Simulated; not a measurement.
Geometry (Å), basis def2-TZVPD:
```xyz
3

O     -1.36688     0.55831    -0.03290
Se     0.00828    -0.28161     0.00618
O      1.33168     0.63854     0.00663
```

Output of a run of the program:

```
WARN dft: RAYON_NUM_THREADS=1 ignored (pool sized by the plan → 1); use --threads N
Functional definition: wB97M-V
integrals: 0.07 GiB planned
805 factors; their error is unknown
integrals: 0.11 GiB planned
184 factors; integrals over basis functions are off by at most 2.6e-5 eV
mean field: 0.97 GiB planned
mean field evaluation 1: about -69437.7206 eV, gradient 2.7e1 eV
mean field evaluation 2: about -69437.4830 eV, gradient 3.3e1 eV
mean field evaluation 4: about -69440.5413 eV, gradient 9.4e-1 eV
mean field evaluation 8: about -69440.7237 eV, gradient 3.1e-2 eV
mean field evaluation 16: about -69440.7237 eV, gradient 9.9e-5 eV
mean field -69440.72369033 eV, -2551.8995270066 hartree, gradient 4.3e-5 eV, S^2 0.755073; 0 other end points of the search recorded, 0 dependent functions left out
reference -69440.72374072 eV, -2551.8995288583 hartree; 26, 25 occupied and 111, 112 virtual orbitals, 805 factors
Total energy: -69440.72374072 eV, -2551.8995288583 hartree
```

Problem. Write an input that produces this run.

Solution. This is not unique; one that fits is 
Input:
```yaml
crystal:
  periodic: [false, false, false]
  atoms:
    - {symbol: O, position_ang: [-1.36687604, 0.55831406, -0.03290379]}
    - {symbol: Se, position_ang: [0.00828182, -0.28161326, 0.00618097]}
    - {symbol: O, position_ang: [1.33167830, 0.63854228, 0.00663467]}
basis:
  gaussian:
    orbitals: def2-TZVPD
hamiltonian:
  xc: {name: wB97M-V}
total_charge: -1
magnetization: {spin_polarized: true, initial_magnetization: 1}
```
